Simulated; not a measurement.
A set of 12 reactions (ligand exchange), with CCSD(T)/CBS values in kJ/mol:

```csv
reaction,ΔE
`B/C=C/[SiH3]` + `C=C[NH][GeH3]` → `B[N]([GeH3])C=C` + `C=C[SiH3]`,-129.5
`[O]=[W]([OH])([F])([F])[F]` + H–F → `[O]=[W]([F])([F])([F])[F]` + H₂O,-24.9
`C[CH2][Al]([OH])[Cl]` + NH₃ → `C[CH2][Al]([NH2])[OH]` + HCl,83.1
`OBC(F)[SiH3]` + `CCO` → `CCOBO` + `FC[SiH3]`,-131.5
`FC1(F)C[SiH]1[SiH3]` + `N=CS` → `[SiH3]/N=C\S` + `FC1(F)C[SiH2]1`,-24.5
`C[CH]([AlH2])CN` + `C=C=N` → `C=C=[N][AlH2]` + `CCCN`,-145.2
`[BH2][Al]([CH2]F)[O]C` + `CC(=O)O` → `BOC(C)=O` + `C[O][AlH][CH2]F`,-139.3
`BNC(C)F` + `Cl[SiH2][SeH]` → `B[Se][SiH2]Cl` + `CC(N)F`,46.2
`[SiH3]CC1C[SiH2]1` + `CB(O)S` → `CB(S)O[SiH3]` + `CC1C[SiH2]1`,-92.4
`CO[Si](F)(F)S` + CH₃NH₂ → `CN[Si](F)(F)OC` + H₂S,-18.8
`[SiH3]S[SiH2]S` + `[SiH3]S` → `[SiH3]S[SiH2]S[SiH3]` + H₂S,-16.4
`CB[SiH2]N` + CH₃OH → `CBOC` + `N[SiH3]`,-176.7
```

Gas-phase electronic energies from the program, PBE0-D4/def2-TZVP geometries. CBS: MP2 limit from def2 TZ/QZ plus the TZ coupled-cluster correction, frozen cores. This one scheme is used for every species. Double bonds are as drawn, so ΔE can hold a change between cis and trans. DFT in def2-TZVPP. B3LYP here is the variant with VWN-RPA as its local correlation; programs differ in this. Elements past krypton have def2 core potentials. For Ge, Se, W outer-core shells are correlated without core-valence functions, which leaves a few kJ/mol of doubt a bond. Scalar relativity is left out up to krypton. One conformer a species, not always the lowest.

Question: Give the mean, mean absolute and largest difference (level minus CCSD(T)/CBS, kJ/mol) for: PBE-D4, PBE0-D4, ωB97X-V, B2PLYP, PBE0, B3LYP, HF/def2-TZVPP, MP2/def2-TZVPP, SCS-MP2/def2-TZVPP, CCSD(T)/def2-TZVPP, HF/def2-QZVPP, MP2/def2-QZVPP, SCS-MP2/def2-QZVPP, MP2/CBS(def2). (An estimate is asked.)

Answer: the program gave:
| level | mean | mean absolute | largest |
| --- | --- | --- | --- |
| PBE-D4 | 5.7 | 6.7 | 13.6 |
| PBE0-D4 | 4.6 | 4.8 | 9.7 |
| ωB97X-V | 1.4 | 2.6 | 7.3 |
| B2PLYP | -2.1 | 5.3 | -11.2 |
| PBE0 | 5.1 | 5.9 | 11.6 |
| B3LYP | -0.5 | 6.3 | 13.1 |
| HF/def2-TZVPP | -4.8 | 13.2 | -25.2 |
| MP2/def2-TZVPP | -2.8 | 3.5 | -8.8 |
| SCS-MP2/def2-TZVPP | -3.3 | 4.2 | -9.0 |
| CCSD(T)/def2-TZVPP | -0.5 | 1.5 | -3.3 |
| HF/def2-QZVPP | -5.5 | 14.0 | -25.3 |
| MP2/def2-QZVPP | -2.8 | 3.6 | -8.5 |
| SCS-MP2/def2-QZVPP | -3.1 | 4.0 | -9.3 |
| MP2/CBS(def2) | -2.3 | 3.7 | -8.8 |

The largest T1 diagnostic in the set is 0.021, for `[O]=[W]([OH])([F])([F])[F]` (customary mark 0.02).

CCSD(T)/CBS is a level of theory with its own doubt, and the functionals carry their triple-zeta basis error, so these figures describe this set and don't rank the functionals.

Wall-clock times of runs on species here (2 to 15 atoms): PBE-D4/def2-TZVPP single point (47 runs), 0.2 to 9.5 s each on 2 to 4 threads, plus one NVIDIA H100 GPU for 4 of the runs; wB97X-V/def2-TZVPP single point (47 runs), 0.4 to 16 s each on 2 to 4 threads, plus one NVIDIA H100 GPU for 4 of the runs; PBE0-D4/def2-TZVP relaxation (47 runs), 0.6 s to 2.5 min each on 2 to 4 threads, plus one NVIDIA H100 GPU for 4 of the runs; PBE0-D4/def2-TZVP vibrational analysis (33 runs), 0.8 s to 6 min each on 2 to 4 threads. They ran on various AMD EPYC, Arm Neoverse and Intel Xeon processors (where recorded). Some hosts and some GPUs were shared, and the program was a development build.
